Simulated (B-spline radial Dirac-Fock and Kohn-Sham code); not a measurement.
## Core and valence levels of Es⁹²⁺

System: einsteinium as Es⁹²⁺ in the configuration [He] 2s2 2p3; nuclear rms radius 5.8505 fm (A = 252).

The run's input, task.json:

```json
{"items": [{
  "Z": 99,
  "q": 92,
  "cfg": [[1, 0, 2], [2, 0, 2], [2, 1, 3]],
  "A": 252,
  "rrms": 5.8505,
  "do": ["binding"]
}]}
```

Run with: `python xray_run.py task.json out`

Model: Dirac-Fock (average of configuration) total-energy differences with a finite nucleus, the Breit interaction including its frequency dependence, and self-energy and vacuum-polarisation corrections. Program: a B-spline atomic structure program. Electron correlation is not included. Energies are counted from the vacuum level.

All terms are in eV, carry their sign (relaxation lowers the binding energy) and add up to the binding energy; ⟨r⟩ is the mean radius of the orbital in the initial state.

```
subshell  −ε (Koopmans)  relaxation    Breit      QED  binding energy  ⟨r⟩ (bohr)
       K       151499.2      -19.34  -531.36  -337.47        150611.1       0.012
      L1        37638.1       -2.00   -65.44   -62.32         37508.3       0.049
    L2,3        33188.4       -2.17   -64.30    -9.87         33112.0       0.050
```

For the deepest level, K (1s), the Breit terms make up -0.353 % of the binding energy, QED -0.224 % and orbital relaxation -0.013 %.

Going to the tabulated ground configuration of the next ion removes an electron from L2,3 (2p), computed at 33112.0 eV. NIST lists 31100 ± 400 eV as the ionisation energy of this species (theoretical), -2012.02 eV from the computed value. Where a p, d or f shell is open in either ion the computed value averages over both j values and all terms, while the table refers to the lowest levels; that difference holds spin-orbit splitting (largest in heavy or highly charged ions), term energies where several electrons share open shells, and correlation, and it can reach 10 % or more.
